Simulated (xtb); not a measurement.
xtb input:

```bash
xtb mol.xyz --gfn 2 --sp --chrg -1 --uhf 1
```
mol.xyz:
```
2

Rb    -0.00000000    -0.00000000    -2.05688587
I      0.00000000     0.00000000     1.43593919
```

Question: What final total energy does it print?

Answer: -4.22568 Eh (GFN2-xTB).
